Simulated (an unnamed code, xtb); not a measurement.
Relative energy of two isomers of C3H3F5O

Structure I is `FC[C@H](F)OC(F)(F)F`, a singlet and structure II is `FC(F)COC(F)(F)F`, a singlet. Both are isolated molecules in the gas phase, relaxed with PBE0-D3(BJ)/def2-SVP, each in the lowest conformer that the search found.

Q: Estimate which is lower in electronic energy at CCSD(T)/def2-SVP + ΔMP2/def2-TZVPP, and by roughly how much.

A: The CCSD(T)/def2-SVP + ΔMP2/def2-TZVPP calculation puts structure II lower, by 2.5 kcal/mol.

The same difference at several levels:

| level | geometry | E(II) − E(I) (kcal/mol) | departure from the last row (kcal/mol) | job, with rough time for the two |
| --- | --- | --- | --- | --- |
| GFN2-xTB | GFN2-xTB | 0.0 | +2.5 | optimisation |
| HF/STO-3G | GFN2-xTB | −0.2 | +2.4 | single point, 0.42 s |
| r2SCAN-D4/def2-SVP | GFN2-xTB | −4.0 | −1.4 | single point, 3.9 s |
| PBE0-D3(BJ)/def2-SVP | PBE0-D3(BJ)/def2-SVP | −3.4 | −0.9 | optimisation, 49 s |
| HF/def2-SVP | PBE0-D3(BJ)/def2-SVP | −2.8 | −0.2 | part of the CCSD(T) run |
| MP2/def2-SVP | PBE0-D3(BJ)/def2-SVP | −3.3 | −0.8 | part of the CCSD(T) run |
| CCSD(T)/def2-SVP | PBE0-D3(BJ)/def2-SVP | −3.1 | −0.6 | single point |
| CCSD(T)/def2-SVP + ΔMP2/def2-TZVPP | PBE0-D3(BJ)/def2-SVP | −2.5 |  | single point, 2.1 min |

As drawn, both hold the same kinds of bond in the same numbers.

GFN2-xTB, HF/STO-3G find them nearly level. The largest departure from CCSD(T)/def2-SVP + ΔMP2/def2-TZVPP is that of GFN2-xTB, 2.5 kcal/mol. The last row adds to CCSD(T) the change of the MP2 difference between the two basis sets, here +0.6 kcal/mol.

With thermal terms from frequencies at re-optimised GFN2-xTB minima (ideal gas, soft modes damped towards free rotors, one conformer each, 298.15 K, 1 atm): the zero-point term adds +0.1 kcal/mol; ΔH is −2.5 and ΔG −2.3 kcal/mol.

The correlated steps freeze 9 core orbitals. Mirror images aren't counted in ΔG. Programs: unnamed code, xtb 6.7.1; the last row on 4 threads of Arm Neoverse V1 on a shared host.
